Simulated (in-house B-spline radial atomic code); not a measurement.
Orbital energies and mean radii along the 64-electron series, configuration 1s2 2s2 2p6 3s2 3p6 3d10 4s2 4p6 4d10 4f14 5s2 5p1/2(2). The effective charge is n√(-2ε), a non-relativistic measure. Computed with a B-spline radial code for spherical atoms: Dirac-Hartree-Fock, jj configuration that fills j = l - 1/2 first, finite nuclei.

```json
{"ion": "W10+", "Z": "74", "energy of 5p1/2 (Eh)": "-7.6478", "mean radius of 5p1/2 (bohr)": "1.0793", "energy of 4d5/2 (Eh)": "-15.809", "mean radius of 4d5/2 (bohr)": "0.51423", "effective charge of 5p1/2": "19.555"}
{"ion": "Re11+", "Z": "75", "energy of 5p1/2 (Eh)": "-8.6557", "mean radius of 5p1/2 (bohr)": "1.039", "energy of 4d5/2 (Eh)": "-17.366", "mean radius of 4d5/2 (bohr)": "0.5022", "effective charge of 5p1/2": "20.804"}
{"ion": "Os12+", "Z": "76", "energy of 5p1/2 (Eh)": "-9.7158", "mean radius of 5p1/2 (bohr)": "1.0017", "energy of 4d5/2 (Eh)": "-18.998", "mean radius of 4d5/2 (bohr)": "0.49063", "effective charge of 5p1/2": "22.041"}
{"ion": "Ir13+", "Z": "77", "energy of 5p1/2 (Eh)": "?", "mean radius of 5p1/2 (bohr)": "?", "energy of 4d5/2 (Eh)": "?", "mean radius of 4d5/2 (bohr)": "?", "effective charge of 5p1/2": "?"}
{"ion": "Pt14+", "Z": "78", "energy of 5p1/2 (Eh)": "-11.991", "mean radius of 5p1/2 (bohr)": "0.93488", "energy of 4d5/2 (Eh)": "-22.477", "mean radius of 4d5/2 (bohr)": "0.46881", "effective charge of 5p1/2": "24.486"}
{"ion": "Au15+", "Z": "79", "energy of 5p1/2 (Eh)": "-13.206", "mean radius of 5p1/2 (bohr)": "0.90482", "energy of 4d5/2 (Eh)": "-24.322", "mean radius of 4d5/2 (bohr)": "0.45855", "effective charge of 5p1/2": "25.696"}
{"ion": "Hg16+", "Z": "80", "energy of 5p1/2 (Eh)": "-14.472", "mean radius of 5p1/2 (bohr)": "0.87668", "energy of 4d5/2 (Eh)": "-26.236", "mean radius of 4d5/2 (bohr)": "0.44868", "effective charge of 5p1/2": "26.899"}
{"ion": "Tl17+", "Z": "81", "energy of 5p1/2 (Eh)": "?", "mean radius of 5p1/2 (bohr)": "?", "energy of 4d5/2 (Eh)": "?", "mean radius of 4d5/2 (bohr)": "?", "effective charge of 5p1/2": "?"}
{"ion": "Pb18+", "Z": "82", "energy of 5p1/2 (Eh)": "?", "mean radius of 5p1/2 (bohr)": "?", "energy of 4d5/2 (Eh)": "?", "mean radius of 4d5/2 (bohr)": "?", "effective charge of 5p1/2": "?"}
{"ion": "Bi19+", "Z": "83", "energy of 5p1/2 (Eh)": "-18.578", "mean radius of 5p1/2 (bohr)": "0.80194", "energy of 4d5/2 (Eh)": "-32.385", "mean radius of 4d5/2 (bohr)": "0.42134", "effective charge of 5p1/2": "30.478"}
{"ion": "Po20+", "Z": "84", "energy of 5p1/2 (Eh)": "-20.051", "mean radius of 5p1/2 (bohr)": "0.77977", "energy of 4d5/2 (Eh)": "-34.568", "mean radius of 4d5/2 (bohr)": "0.41291", "effective charge of 5p1/2": "31.663"}
{"ion": "At21+", "Z": "85", "energy of 5p1/2 (Eh)": "-21.576", "mean radius of 5p1/2 (bohr)": "0.75876", "energy of 4d5/2 (Eh)": "-36.818", "mean radius of 4d5/2 (bohr)": "0.40481", "effective charge of 5p1/2": "32.845"}
{"ion": "Rn22+", "Z": "86", "energy of 5p1/2 (Eh)": "-23.153", "mean radius of 5p1/2 (bohr)": "0.73883", "energy of 4d5/2 (Eh)": "-39.134", "mean radius of 4d5/2 (bohr)": "0.397", "effective charge of 5p1/2": "34.024"}
{"ion": "Fr23+", "Z": "87", "energy of 5p1/2 (Eh)": "-24.783", "mean radius of 5p1/2 (bohr)": "0.71988", "energy of 4d5/2 (Eh)": "-41.515", "mean radius of 4d5/2 (bohr)": "0.38948", "effective charge of 5p1/2": "35.201"}
{"ion": "Ra24+", "Z": "88", "energy of 5p1/2 (Eh)": "-26.466", "mean radius of 5p1/2 (bohr)": "0.70183", "energy of 4d5/2 (Eh)": "-43.962", "mean radius of 4d5/2 (bohr)": "0.38223", "effective charge of 5p1/2": "36.377"}
{"ion": "Ac25+", "Z": "89", "energy of 5p1/2 (Eh)": "-28.203", "mean radius of 5p1/2 (bohr)": "0.68462", "energy of 4d5/2 (Eh)": "-46.473", "mean radius of 4d5/2 (bohr)": "0.37524", "effective charge of 5p1/2": "37.552"}
{"ion": "Th26+", "Z": "90", "energy of 5p1/2 (Eh)": "-29.995", "mean radius of 5p1/2 (bohr)": "0.66817", "energy of 4d5/2 (Eh)": "-49.05", "mean radius of 4d5/2 (bohr)": "0.3685", "effective charge of 5p1/2": "38.726"}
{"ion": "Pa27+", "Z": "91", "energy of 5p1/2 (Eh)": "-31.841", "mean radius of 5p1/2 (bohr)": "0.65243", "energy of 4d5/2 (Eh)": "-51.691", "mean radius of 4d5/2 (bohr)": "0.36198", "effective charge of 5p1/2": "39.9"}
{"ion": "U28+", "Z": "92", "energy of 5p1/2 (Eh)": "-33.742", "mean radius of 5p1/2 (bohr)": "0.63736", "energy of 4d5/2 (Eh)": "-54.397", "mean radius of 4d5/2 (bohr)": "0.35569", "effective charge of 5p1/2": "41.075"}
{"ion": "Np29+", "Z": "93", "energy of 5p1/2 (Eh)": "-35.7", "mean radius of 5p1/2 (bohr)": "0.62291", "energy of 4d5/2 (Eh)": "-57.167", "mean radius of 4d5/2 (bohr)": "0.34961", "effective charge of 5p1/2": "42.249"}
```

Q: Fill in the row of Ir13+.

A: energy of 5p1/2 (Eh): -10.828; mean radius of 5p1/2 (bohr): 0.96709; energy of 4d5/2 (Eh): -20.702; mean radius of 4d5/2 (bohr): 0.4795; effective charge of 5p1/2: 23.268.

Q: Fill in the row of Tl17+.

A: energy of 5p1/2 (Eh): -15.789; mean radius of 5p1/2 (bohr): 0.85026; energy of 4d5/2 (Eh): -28.218; mean radius of 4d5/2 (bohr): 0.43921; effective charge of 5p1/2: 28.097.

Q: Fill in the row of Pb18+.

A: energy of 5p1/2 (Eh): -17.158; mean radius of 5p1/2 (bohr): 0.82539; energy of 4d5/2 (Eh): -30.268; mean radius of 4d5/2 (bohr): 0.4301; effective charge of 5p1/2: 29.29.

Q: How does the screening of 5p1/2 change?

A: Z less the effective charge goes from 54.45 at Z = 74 to 50.75 at Z = 93; as the effective charge is taken from the energy by the non-relativistic formula, relativistic binding enters this too.

Timing: 20 timed runs behind this took 0.62 to 1.4 s of wall time each (median 1.1 s), on one thread (processor not recorded).
